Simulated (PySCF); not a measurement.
(E)-2-bromo-1-fluoroprop-1-ene (C₃H₄BrF), SMILES C/C(Br)=C\F. Atoms are numbered in the order given.

```xyz
9

C     -1.6725     0.9225     0.0000
C     -0.2350     0.5421     0.0000
Br     0.1605    -1.3054     0.0000
C      0.7926     1.3926     0.0000
F      0.5959     2.7093     0.0000
H     -2.1847     0.5204     0.8879
H     -1.7679     2.0169     0.0000
H     -2.1847     0.5204    -0.8879
H      1.8461     1.1043     0.0000
```

The structure is a stationary point at PBE0-D3(BJ)/def2-SVP.

Two levels are set side by side: PBE/pcSseg-1 (PySCF) and PBE0/pcSseg-1 (PySCF). GIAO shifts against CFCl3 (¹⁹F), TMS (¹H), TMS (¹³C) at the same level; non-relativistic, no solvent, atoms listed together averaged. Without spin–orbit terms, shifts of atoms bonded to Cl or Br come out too high at both levels. Differences are taken from unrounded values.

```tsv
quantity	PBE0	PBE	PBE minus PBE0
δ(¹³C) of C1 (ppm)	22.0	22.4	0.5
δ(¹³C) of C2 (ppm)	129.7	128.7	-0.9
δ(¹³C) of C4 (ppm)	157.5	155.5	-1.9
δ(¹⁹F) of F5 (ppm)	-119.2	-126.4	-7.3
δ(¹H) of H9 (ppm)	7.19	7.19	0.01
```

Rough cost on one machine, each run with all the roots and properties that it gave: PBE0 against PBE within a factor of 2.
